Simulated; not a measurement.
Two isomers of C2H4ClFSi: A = `F/C(Cl)=C\[SiH3]`, B = `F[C@H]1[SiH2][C@@H]1Cl`.

Calculated with an electronic-structure code (gas phase, PBE0-D4/def2-TZVP geometries, no zero-point term in ΔE). CCSD(T)/CBS adds triple-zeta CCSD(T) − MP2 to the extrapolated MP2 energy (def2 sets, frozen cores). Functionals use def2-TZVPP. B3LYP here is the variant with VWN-RPA as its local correlation; programs differ in this.

(1) Which isomer does CCSD(T)/CBS put lower? Give the gap. (An estimate is asked.)

(2) Give E(B) − E(A) in kcal/mol with HF/def2-TZVPP, B2PLYP, PBE0-D4, B3LYP-D4, B3LYP, CCSD(T)/def2-TZVPP, PBE-D4. (An estimate is asked.)

Largest T1 diagnostic: 0.012.

Results:

(1) The program gave: A, by 19.5 kcal/mol.

(2) The program gave: HF/def2-TZVPP 25.1, B2PLYP 21.2, PBE0-D4 17.2, B3LYP-D4 21.2, B3LYP 21.4, CCSD(T)/def2-TZVPP 20.9, PBE-D4 17.6. None reverses the order clearly.

In def2-TZVPP, CCSD(T) changes the Hartree–Fock value by −4.3 kcal/mol (the triples alone add +0.1 kcal/mol) and MP2 changes it by −5.1 kcal/mol.

Wall-clock times of runs on species here (9 atoms): PBE0-D4/def2-TZVPP single point (2 runs), 2.1 to 3.1 s each; PBE0-D4/def2-TZVP vibrational analysis, 2 min. They ran on 4 threads of Arm Neoverse V2 or Intel Xeon Platinum 8259CL (where recorded). Some hosts were shared with other jobs. The program was a development build.
